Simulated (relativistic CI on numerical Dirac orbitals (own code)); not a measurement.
Calculated at this level of theory: Dirac-Coulomb-Breit CI, separate exchange-only KLI orbitals for each configuration, a model potential for QED, unscaled Slater integrals (own radial code, finite nucleus).

The strongest absorption lines from the ground level of an ion, among the configurations computed and to levels below about 4420 eV (vacuum wavelength in Å, gf): 3.6658 (0.13), 5.4872 (0.0019), 6.3655 (0.00092), 8.1495 (2.8), 8.6764 (1.3), 8.6993 (1.5), 8.9402 (0.037), 56.227 (0.12).

**Question.** Which ion is it?
A. Lv87+
B. No71+
C. Mt78+
D. Lv85+

**Answer.** D. Lv85+ has 31 electrons and the ground level 4s²4p ²P°1/2; the strongest line goes to 4s²4d ²D3/2. The pattern of lines fixes the number of electrons, and along that sequence the line energies rise steadily with the charge (about as its square where n changes within one kind of shell, about linearly where n is kept but much faster in heavy ions where fine structure, which grows about as Z⁴, sets the gap, and irregularly where shells cross), which fixes Z. Configurations outside the model, such as inner-shell arrays, can give stronger lines. At this charge energies of transitions that change n are usually good to better than 1 %, and those within a shell (Δn = 0) to a few per cent.

LS names give the leading component of a level, which can be under half, so a name can repeat, a term be missing and a line seem to break the LS rules.

The calculation behind this took 0.96 s of wall time on one thread (processor not recorded).
